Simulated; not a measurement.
Reaction (formal exchange of groups at a C–N bond): `CN([SiH2]F)[SiH2]Cl` + `[CH2]1[AlH][Zn]1` → `[CH3][Al]1[CH2][Zn]1` + `F[SiH2]N[SiH2]Cl`

Computed with an electronic-structure code on PBE0-D4/def2-TZVP structures; ΔE is electronic, products minus reactants. CCSD(T)/CBS is the MP2 limit (def2-TZVPP, def2-QZVPP) plus CCSD(T) − MP2 in def2-TZVPP, frozen cores. DFT in def2-TZVPP. B3LYP here is the variant with VWN-RPA as its local correlation; programs differ in this. Scalar relativity is left out up to krypton. Each species was taken in one conformer, which may not be the lowest.

```json
{"level": "PBE-D4", "ΔE (kJ/mol)": "-86.6", "difference from CCSD(T)/CBS": "1.1"}
{"level": "PBE0-D4", "ΔE (kJ/mol)": "-87.4", "difference from CCSD(T)/CBS": "0.3"}
{"level": "r2SCAN", "ΔE (kJ/mol)": "-94.0", "difference from CCSD(T)/CBS": "-6.3"}
{"level": "PBE0", "ΔE (kJ/mol)": "-91.5", "difference from CCSD(T)/CBS": "-3.8"}
{"level": "B3LYP", "ΔE (kJ/mol)": "-92.0", "difference from CCSD(T)/CBS": "-4.3"}
{"level": "HF/def2-TZVPP", "ΔE (kJ/mol)": "-86.6", "difference from CCSD(T)/CBS": "1.1"}
{"level": "MP2/def2-TZVPP", "ΔE (kJ/mol)": "-91.1", "difference from CCSD(T)/CBS": "-3.4"}
{"level": "SCS-MP2/def2-TZVPP", "ΔE (kJ/mol)": "-86.3", "difference from CCSD(T)/CBS": "1.4"}
{"level": "MP2/def2-QZVPP", "ΔE (kJ/mol)": "-92.5", "difference from CCSD(T)/CBS": "-4.8"}
{"level": "SCS-MP2/def2-QZVPP", "ΔE (kJ/mol)": "-88.0", "difference from CCSD(T)/CBS": "-0.3"}
{"level": "CCSD(T)/CBS", "ΔE (kJ/mol)": "-87.7", "difference from CCSD(T)/CBS": "0"}
```

Largest T1 diagnostic among the species: 0.020, so the coupled-cluster value is less sure than usual.

The D4 term adds +7.7 kJ/mol with B3LYP and +4.1 kJ/mol with PBE0; it sums over pairs of atoms, weighted by their polarisabilities, and B3LYP, whose exchange is more repulsive, gets the larger term.

CCSD(T)/CBS has its own doubt, a few kJ/mol, so smaller differences from it don't rank the levels.

Wall times of runs on species here (6 to 13 atoms): PBE-D4/def2-TZVPP single point (4 runs), 2.2 to 6 s each on 2 to 4 threads, plus one NVIDIA H100 GPU for one of the runs; PBE0-D4/def2-TZVP vibrational analysis (3 runs), 78 s to 1.9 min each on 2 to 4 threads. They ran on AMD EPYC 7R13 or Arm Neoverse V1 (where recorded). Some hosts and some GPUs were shared with other jobs. The program was a development build.
